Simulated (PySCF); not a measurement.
Work out the structure from these simulated measurements.

Elements present: C, Ga, H and N. Monoisotopic mass: 179.0225 u.

| Quantity | Value |
| --- | --- |
| UV, first state | lowest singlet excitation: 5.21 eV (238 nm, f = 0.080) [TDDFT CAM-B3LYP/def2-SVPD] |
| Dipole | 6.67 D [CAM-B3LYP/def2-SVPD] |
| 13C NMR | chemical shifts (computed TMS as zero) by class: 165.1 (1 C), 154.1 (1 C), 146.6 (1 C), 138.5 (1 C), 126.1 (1 C), 22.3 (1 C), 20.9 (1 C) ppm [GIAO PBE0/pcSseg-1] |
| UV, strongest line | among the 10 lowest singlet transitions: S5 at 6.17 eV (201 nm, f = 0.101) [TDDFT CAM-B3LYP/def2-SVPD] |
| Rotational structure | rotational constants A, B, C: 2.208, 0.705, 0.542 GHz [PBE0-D3(BJ)/def2-SVP] |
| Valence photoelectron | vertical ionisation energy: 9.35 eV [ΔSCF CAM-B3LYP/def2-SVPD] |
| 1H NMR | chemical shifts (computed TMS as zero) by class: 9.02 (1 H), 7.68 (1 H), 7.17 (1 H), 4.68 (3 H), 2.91 (3 H), 2.41 (3 H) ppm [GIAO PBE0/pcSseg-1] |

Electronic properties: PySCF, gas phase, density fitting. Levels stand in brackets. Isolated species at its PBE0-D3(BJ)/def2-SVP geometry, gas phase. Relativistic effects, spin–orbit coupling among them, are left out although an element past zinc is present. NMR values are class means; diastereotopic atoms form classes of their own.

Q: Which formula fits the mass and the elements?

A: C7H12GaN (calculated 179.0225). No other formula that holds each of these elements comes within 0.0003 u with a fitting electron parity and a possible valence count.

Q: Give a SMILES that accounts for the data.

A: Numbering: `[CH3:1][c:2]1[cH:3][cH:4][cH:5][n+:6]([GaH3-:7])[c:8]1[CH3:9]`. 7 carbons fall into 7 classes; from least to most shielded: substituted aromatic carbon [C8] (165.1 ppm), aromatic CH next to a ring nitrogen [C5] (154.1 ppm), aromatic CH carbon [C3] (146.6 ppm), substituted aromatic carbon [C2] (138.5 ppm), aromatic CH carbon [C4] (126.1 ppm), benzylic-type carbon [C1] (22.3 ppm), benzylic-type carbon [C9] (20.9 ppm). Hydrogen classes from least to most shielded: 1 H on an aromatic CH next to a ring nitrogen, C5 (9.02 ppm), 1 H on an aromatic CH carbon, C3 (7.68 ppm), 1 H on an aromatic CH carbon, C4 (7.17 ppm), 3 H on a gallium bonded to N and 3 H, Ga7 (4.68 ppm), 3 H on a benzylic-type carbon, C9 (2.91 ppm, a mean of values up to 1.1 ppm apart in this geometry), 3 H on a benzylic-type carbon, C1 (2.41 ppm). The first electron is taken from the HOMO, whose largest Löwdin shares are 0.37 on the gallium bonded to N and 3 H, 0.28 on a hydrogen on gallium and 0.22 on a hydrogen on gallium. By its constants the optimised geometry is an asymmetric top. Structure: `Cc1ccc[n+]([GaH3-])c1C`. Computed isomers that give other values at the same levels: `C[N@@H+]([GaH3-])c1ccccc1` (13C chemical shifts (computed TMS as zero) by class: 151.0 (1 C), 134.9 (2 C), 130.5 (1 C), 123.6 (2 C), 37.4 (1 C) ppm); `C[CH2][GaH2-][n+]1ccccc1` (13C chemical shifts (computed TMS as zero) by class: 155.1 (2 C), 144.8 (1 C), 129.9 (2 C), 12.9 (1 C), 6.3 (1 C) ppm); `[CH3][Ga@@H-]([NH3+])[c]1ccccc1` (13C chemical shifts (computed TMS as zero) by class: 155.3 (1 C), 142.3 (2 C), 133.3 (1 C), 133.0 (2 C), -12.1 (1 C) ppm). The assignments are read from this structure; whether some other isomer fits the data as well wasn't checked. NMR values of atoms bound to Ga lack the spin–orbit term that these neighbours bring.

Wall times with 21 atoms in the input: PBE0/pcSseg-1 NMR shielding (4 runs), 56 s to 2.3 min each; PBE0-D3(BJ)/def2-SVP geometry optimisation, 6.3 min; TDDFT CAM-B3LYP/def2-SVPD, 16 min. They ran on one thread of various Arm Neoverse processors. This isn't a like-for-like benchmark. The hosts were shared, so the times are rough.
